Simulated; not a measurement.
A set of 12 reactions (atomization), with CCSD(T)/CBS values in kJ/mol:

| reaction | ΔE |
| --- | --- |
| `CN[AsH]N` → As• + C• + 7 H• + 2 N• | 3593.1 |
| `[CH3][InH][O][SiH3]` → C• + 7 H• + In• + O• + Si• | 3535.7 |
| `[SiH3]C1N=[C]1[ZnH]` → 2 C• + 5 H• + N• + Si• + Zn (atom) | 3233.3 |
| `[SiH3][SiH2][NH][GeH3]` → Ge• + 9 H• + N• + 2 Si• | 3833.8 |
| `B[Se]C=O` → B• + C• + 3 H• + O• + Se• | 2575.5 |
| `O[SiH](O)CCl` → C• + Cl• + 5 H• + 2 O• + Si• | 3732.1 |
| `O=C[BH][GeH3]` → B• + C• + Ge• + 5 H• + O• | 3031.6 |
| `SB1N[SiH2]1` → B• + 4 H• + N• + S• + Si• | 2694.5 |
| `C[SiH2][SiH]1C=N1` → 2 C• + 7 H• + N• + 2 Si• | 4251.2 |
| `C#CCCN` → 4 C• + 7 H• + N• | 4866.3 |
| `CCCBr` → Br• + 3 C• + 7 H• | 4087.8 |
| `C#[C][Al][CH3]`• → Al• + 3 C• + 4 H• | 3078.1 |

Computed with an electronic-structure code on PBE0-D4/def2-TZVP structures; ΔE is electronic, products minus reactants. CBS: MP2 limit from def2 TZ/QZ plus the TZ coupled-cluster correction, frozen cores. Small cases extrapolate CCSD(T) itself. DFT in def2-TZVPP. B3LYP here is the variant with VWN-RPA as its local correlation; programs differ in this. No spin–orbit coupling; open shells (•) take unrestricted orbitals. Spin–orbit coupling would lower the free atoms: a little for Al, B, C, Cl, O, S, Si; clearly for Br, Ge, Se; strongly for In. def2 core potentials past Kr. Bonds to As, Br, Ge, In, Se, Zn are less sure, by a few kJ/mol each and by 10 to 20 or more in all where they break to atoms, as the def2 sets lack core-valence functions. Scalar relativity is left out up to krypton. One conformer a species, not always the lowest.

Give the mean, mean absolute and largest difference (level minus CCSD(T)/CBS, kJ/mol) for: PBE-D4, PBE0-D4, ωB97X-V, B2PLYP, PBE, PBE0, B3LYP, MP2/def2-TZVPP, SCS-MP2/def2-TZVPP, CCSD/def2-TZVPP, HF/def2-QZVPP, MP2/def2-QZVPP, SCS-MP2/def2-QZVPP, MP2/CBS(def2). (Best estimate.)

The calculation gave: 
| level | mean | mean absolute | largest |
| --- | --- | --- | --- |
| PBE-D4 | 63.9 | 78.7 | 142.9 |
| PBE0-D4 | -0.6 | 30.1 | -70.2 |
| ωB97X-V | 15.3 | 19.5 | 48.3 |
| B2PLYP | -38.9 | 38.9 | -71.3 |
| PBE | 43.9 | 67.1 | 123.7 |
| PBE0 | -17.6 | 29.8 | -94.2 |
| B3LYP | -32.7 | 33.1 | -77.8 |
| MP2/def2-TZVPP | -49.1 | 49.7 | -133.3 |
| SCS-MP2/def2-TZVPP | -53.4 | 53.4 | -77.4 |
| CCSD/def2-TZVPP | -151.2 | 151.2 | -202.3 |
| HF/def2-QZVPP | -1000.7 | 1000.7 | -1351.0 |
| MP2/def2-QZVPP | 7.1 | 30.4 | -76.3 |
| SCS-MP2/def2-QZVPP | 10.8 | 14.6 | 33.1 |
| MP2/CBS(def2) | 45.6 | 51.9 | 89.8 |

The largest T1 diagnostic in the set is 0.018, for `O=C[BH][GeH3]` (customary mark 0.02).

CCSD(T)/CBS is a level of theory with its own doubt, and the functionals carry their triple-zeta basis error, so these figures describe this set and don't rank the functionals.

Wall-clock times of runs on species here (7 to 13 atoms): PBE-D4/def2-TZVPP single point (12 runs), 1.2 to 5.5 s each on 2 to 4 threads; PBE0-D4/def2-TZVPP single point (12 runs), 1.6 to 7 s each on 2 to 4 threads; CCSD(T)/def2-QZVPP single point, 23 s on one NVIDIA H100 GPU, with 2 threads; MP2/def2-QZVPP single point (10 runs), 3.9 to 34 s each on 2 to 4 threads, plus one NVIDIA H100 GPU for one of the runs; CCSD(T)/def2-TZVPP single point (11 runs), 3.2 s to 3.6 min each on 2 to 4 threads, plus one NVIDIA H100 GPU for 2 of the runs; PBE0-D4/def2-TZVP vibrational analysis (7 runs), 71 s to 3.5 min each on 2 to 4 threads, plus one NVIDIA H100 GPU for one of the runs. They ran on various AMD EPYC, Arm Neoverse and Intel Xeon processors (where recorded). Some hosts and some GPUs were shared, so the times are rough. The program was a development build.
